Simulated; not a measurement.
Reactions of `C=C(C)B(F)Cl`.

Isolated molecules relaxed with PBE0-D4/def2-TZVP; ΔE leaves out vibrations. CCSD(T)/CBS is the MP2 limit (def2-TZVPP, def2-QZVPP) plus CCSD(T) − MP2 in def2-TZVPP, frozen cores. This one scheme is used for every species, atoms too. Functionals use def2-TZVPP. No spin–orbit coupling; open shells (•) take unrestricted orbitals. Spin–orbit coupling would lower the free atoms: a little for B, C, Cl, F. For Se outer-core shells are correlated without core-valence functions, so the limit isn't a true one: a few kJ/mol of doubt a bond, and 10 to 20 or more in all where bonds break to atoms. Scalar relativity is left out up to krypton. One conformer a species, not always the lowest. Close contacts that the SMILES don't draw, and that count in the energies: Cl···B 2.12 Å in `BC(Cl)C(=C)F`.

```csv
reaction,r2SCAN-D4 (kcal/mol),MP2/CBS(def2) (kcal/mol),CCSD(T)/CBS(def2) (kcal/mol)
`C=C(C)B(F)Cl` + `C[SeH]` → `C[Se]B(F)Cl` + `C=CC`,-10.3,-11.2,-10.2
`C=C(C)B(F)Cl` + NH₃ → `NB(F)Cl` + `C=CC`,-22.9,-22.0,-22.2
`C=C(C)B(F)Cl` + HCl → `FB(Cl)Cl` + `C=CC`,-13.1,-12.4,-11.9
`C=C(C)B(F)Cl` → `BC(Cl)C(=C)F`,88.9,93.1,91.4
`C=C(C)B(F)Cl` + `C[B-]1(F)OC(C(F)(F)F)=CC(C(F)(F)F)=[O+]1` → `F[B-]1(Cl)OC(C(F)(F)F)=CC(C(F)(F)F)=[O+]1` + `C=C(C)B(C)F`,3.7,3.8,3.7
`C=C(C)B(F)Cl` → B• + 3 C• + Cl• + F• + 5 H•,1122.1,1138.5,1110.4
`C=C(C)B(F)Cl` + CH₄ → `C=C(C)B(C)F` + HCl,23.7,23.4,22.1
`C=C(C)B(F)Cl` + H₂Se → `FB(Cl)[SeH]` + `C=CC`,-8.2,-8.9,-8.1
`C=C(C)B(F)Cl` + `N=C=O` → `O=C=NB(F)Cl` + `C=CC`,-18.1,-17.6,-17.4
`C=C(C)B(F)Cl` + CH₃OH → `COB(F)Cl` + `C=CC`,-27.5,-26.6,-27.0
```

Largest T1 diagnostic: 0.018, for `N=C=O`.

Wall-clock times of runs on species here (2 to 20 atoms): PBE0-D4/def2-TZVPP single point (19 runs), 0.2 to 7 s each on 2 to 11 threads, plus one NVIDIA H100 GPU for 2 of the runs; PBE0-D4/def2-TZVP vibrational analysis (16 runs), 1.5 s to 4.3 min each on 2 to 4 threads. They ran on various AMD EPYC, Arm Neoverse and Intel Xeon processors (where recorded). Some hosts were shared with other jobs. The program was a development build.
